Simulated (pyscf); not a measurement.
# H₂B–P=SiH₂, singlet

Gas-phase minimum from PySCF at ωB97X-D3(BJ)/def2-SVP, one conformer. 

```
Si
H 1 1.4870
H 1 1.4922 2 109.78
P 1 2.0672 2 126.59 3 -179.97
B 4 1.8960 1 90.63 2 0.06
H 5 1.2094 4 117.81 1 179.85
H 5 1.2101 6 118.16 4 180.00
```

Properties at ωB97X-D3(BJ)/def2-SVP:

```json
{
  "harmonic_wavenumbers_unscaled": "26, 249, 379, 592, 625, 632, 720, 801, 932, 997, 1217, 2254, 2276, 2574, 2671 cm⁻¹",
  "zero_point_energy": "24.2 kcal/mol",
  "rotational_symmetry_number": "1",
  "Entropy of this conformer at 298 K and 1 atm, rigid rotor and harmonic oscillator, modes under 100 cm⁻¹ raised to 100": "299.5 J/(mol K)",
  "dipole_moment": "2.41 D"
}
```

Single-point totals, which compare only within one level (frozen core for MP2 and CC):

```csv
level,total energy (hartree)
ωB97X-D3(BJ)/def2-TZVP,-658.13988
PBE/def2-TZVP,-657.71778
r²SCAN/def2-TZVP,-657.99987
B3LYP-D3(BJ)/def2-TZVP,-658.13380
PBE0-D3(BJ)/def2-TZVP,-657.78737
M06-2X/def2-TZVP,-658.01549
ωB97M-D3(BJ)/def2-TZVP,-658.16824
HF/def2-TZVPP,-656.65940
MP2/def2-TZVPP,-657.03010
CCSD/def2-TZVPP,-657.07262
CCSD(T)/def2-TZVPP,-657.09380
```

The lowest mode is so soft that the shape along it may change with the basis. Soft torsions are taken as harmonic, which can shift the entropy by several J/(mol K). The CCSD(T) − MP2 part came from the unnamed code, without density fitting, on the same reference.
